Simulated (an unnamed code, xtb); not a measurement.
One start relaxed at several levels (xtb for GFN2-xTB, else the unnamed code in def2-TZVP; the unnamed code runs unrestricted): GeH5Si (intended: SMILES [SiH2][GeH3]), torsions set: H3-Si1-Ge2-H5 = 90 deg.

```xyz
7

Si     0.1561     1.2370    -0.7170
Ge    -0.0251    -0.6034     0.6797
H     -1.1118     1.6502    -1.3202
H      1.1264     1.0778    -1.8004
H      0.1646    -1.9186    -0.0263
H      1.0106    -0.6448     1.7668
H     -1.3209    -0.7982     1.4175
```
Charge 0, spin multiplicity 2.

Bonds are judged by distance (1.2 times the sum of covalent radii, 1.32 for bridging hydrogen, 1.5 where pieces are held stiffly; atoms across a flat four-ring of two O, N, S or halogen bridges, and doubly bridged s-block atoms, are not joined).

The multiplicity alone is fixed; the levels may sit in different spatial states.

| level | first stationary point | lowering from it (kcal/mol) | final structure | point group | Ge–Si bonds (Å) | Ge–H bonds (Å) | Si–H bonds (Å) | lowest mode (cm⁻¹) | rough cost (core-s, shared machine) |
|---|---|---|---|---|---|---|---|---|---|
| GFN2-xTB | minimum | 0.0 | same bonds | C1 | 2.318 | 1.501 to 1.506 | 1.465 | 32 | - |
| PBE | minimum | 0.0 | same bonds | Cs | 2.382 | 1.547 to 1.552 | 1.499 | 110 | 100 |
| PBE0 | minimum | 0.0 | same bonds | Cs | 2.372 | 1.537 to 1.541 | 1.489 | 115 | 200 |

GFN2-xTB: This xTB method has no spin polarisation; the multiplicity only sets the occupations. The run stopped close to the twisted start (RMSD 0.055 Å, against 0.27 Å for PBE and 0.26 Å for PBE0) on a very flat torsion. "Minimum" here means only that no imaginary mode was found; the C1 shape reflects the start and is not an established conformer.
PBE, PBE0: At the end point <S²> = 0.75.
